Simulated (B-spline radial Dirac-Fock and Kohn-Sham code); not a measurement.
# Elastic scattering of 126 eV positrons by neutral livermorium

Model: relativistic (Dirac) partial waves in the static field of the Dirac-Fock atom, without polarisation or absorption potentials. Program: a radial atomic solver. Below a few hundred eV the neglected polarisation potential matters, most of all at small angles.

Input file task.json (cfg lists n, l and occupation; rrms is the nuclear radius in fm):

```json
{"items": [{
  "Z": 116,
  "q": 0,
  "cfg": [[1, 0, 2], [2, 0, 2], [2, 1, 6], [3, 0, 2], [3, 1, 6], [3, 2, 10], [4, 0, 2], [4, 1, 6], [4, 2, 10], [4, 3, 14], [5, 0, 2], [5, 1, 6], [5, 2, 10], [5, 3, 14], [6, 0, 2], [6, 1, 6], [6, 2, 10], [7, 0, 2], [7, 1, 4]],
  "A": 293,
  "rrms": 6.1226,
  "do": "elastic",
  "energies": [[126.0, 1]],
  "theta": [0, 10, 20, 30, 40, 50, 60, 70, 80, 90, 100, 110, 120, 130, 140, 150, 160, 170, 180]
}]}
```

Command: `python xray2_run.py task.json out`

```tsv
θ (°)	dσ/dΩ (a₀²/sr)
0	99.2
10	53.0
20	13.5
30	4.27
40	2.15
50	1.32
60	0.890
70	0.640
80	0.486
90	0.386
100	0.318
110	0.271
120	0.237
130	0.212
140	0.194
150	0.181
160	0.173
170	0.168
180	0.167
```

The total elastic cross section is 25.7 a₀², the first transport cross section 5.26 a₀² and the second, weighted with (3/2) sin²θ, 8.77 a₀². The mean deflection is ⟨1 − cos θ⟩ = 0.205, and 6.1 % of the collisions scatter beyond 90°.

Values without a named source are computed, but for edge energies of neutral atoms, which are taken from tables.
